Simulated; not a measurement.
Consider the homolysis of the O–Sn bond: `C[O][Sn]([OH])([F])[Cl]` → `C[O]`• + `[OH][Sn]([F])[Cl]`•.

Program: an electronic-structure code. Geometries: PBE0-D4/def2-TZVP. ΔE: electronic, gas phase. CCSD(T)/CBS adds triple-zeta CCSD(T) − MP2 to the extrapolated MP2 energy (def2 sets, frozen cores). DFT in def2-TZVPP. B3LYP here is the variant with VWN-RPA as its local correlation; programs differ in this. HSE06 is defined as in plane-wave codes. No spin–orbit coupling; open shells (•) take unrestricted orbitals. Elements past krypton have def2 core potentials. For Sn outer-core shells are correlated without core-valence functions, which leaves a few kJ/mol of doubt a bond. One conformer a species, not always the lowest.

`C[O][Sn]([OH])([F])[Cl]`:

Z-matrix (Å, degrees):
```
C
O 1 1.418
H 1 1.096 2 112.1
H 1 1.092 2 106.9 3 -118.5
H 1 1.095 2 112.0 3 122.9
Sn 2 1.924 1 120.6 3 -60.1
F 6 1.894 2 105.4 1 176.0
O 6 1.934 2 110.1 1 -65.9
Cl 6 2.300 2 113.3 1 58.4
H 8 0.962 6 113.4 2 159.5
```

`C[O]`•:

Z-matrix (Å, degrees):
```
C
O 1 1.355
H 1 1.100 2 113.5
H 1 1.108 2 105.3 3 -115.7
H 1 1.100 2 113.5 3 128.6
```

`[OH][Sn]([F])[Cl]`•:

Z-matrix (Å, degrees):
```
Sn
O 1 1.960
Cl 1 2.329 2 107.7
F 1 1.926 2 103.3 3 -113.9
H 2 0.964 1 111.5 3 141.8
```

```json
{"level": "BLYP-D4", "ΔE (kJ/mol)": "267.7", "difference from CCSD(T)/CBS": "-75.5"}
{"level": "B97M-V", "ΔE (kJ/mol)": "298.9", "difference from CCSD(T)/CBS": "-44.3"}
{"level": "r2SCANh-D4", "ΔE (kJ/mol)": "284.2", "difference from CCSD(T)/CBS": "-59.0"}
{"level": "HSE06-D4", "ΔE (kJ/mol)": "291.8", "difference from CCSD(T)/CBS": "-51.4"}
{"level": "B3LYP", "ΔE (kJ/mol)": "267.3", "difference from CCSD(T)/CBS": "-75.9"}
{"level": "r2SCAN0", "ΔE (kJ/mol)": "280.7", "difference from CCSD(T)/CBS": "-62.5"}
{"level": "RPA@PBE/def2-TZVPP", "ΔE (kJ/mol)": "304.5", "difference from CCSD(T)/CBS": "-38.7"}
{"level": "MP2/def2-TZVPP", "ΔE (kJ/mol)": "362.8", "difference from CCSD(T)/CBS": "19.6"}
{"level": "SCS-MP2/def2-TZVPP", "ΔE (kJ/mol)": "351.1", "difference from CCSD(T)/CBS": "7.9"}
{"level": "CCSD/CBS(def2)", "ΔE (kJ/mol)": "332.1", "difference from CCSD(T)/CBS": "-11.1"}
{"level": "CCSD(T)/CBS", "ΔE (kJ/mol)": "343.2", "difference from CCSD(T)/CBS": "0"}
```

Largest T1 diagnostic among the species: 0.019.

In def2-TZVPP, CCSD(T) changes the Hartree–Fock value by +127.1 kJ/mol (the triples alone add +11.1 kJ/mol) and MP2 changes it by +163.9 kJ/mol; breaking electron pairs costs correlation energy, which Hartree–Fock lacks. From BLYP to BHLYP (50 % exact exchange), in def2-TZVPP and without D4, ΔE moves by +23.3 kJ/mol.

CCSD(T)/CBS has its own doubt, a few kJ/mol and more with outer-core shells, so smaller differences from it don't rank the levels.

Wall-clock times of runs on species here (5 to 10 atoms): BLYP-D4/def2-TZVPP single point (3 runs), 1.2 to 2.9 s each on 2 to 4 threads, plus one NVIDIA H100 GPU for one of the runs; HSE06-D4/def2-TZVPP single point, 3.2 s on 2 threads; r2SCANh-D4/def2-TZVPP single point (3 runs), 3.4 to 4.7 s each on 2 to 4 threads, plus one NVIDIA H100 GPU for one of the runs; B97M-V/def2-TZVPP single point (3 runs), 3.8 to 8 s each on 2 to 4 threads, plus one NVIDIA H100 GPU for one of the runs; PBE0-D4/def2-TZVP relaxation (3 runs), 18 to 76 s each on 2 to 4 threads, plus one NVIDIA H100 GPU for one of the runs; PBE0-D4/def2-TZVP vibrational analysis (3 runs), 23 to 59 s each on 2 to 4 threads, plus one NVIDIA H100 GPU for one of the runs. They ran on AMD EPYC 7R13 or Intel Xeon Platinum 8488C (where recorded). Some hosts and some GPUs were shared with other jobs. The program was a development build.
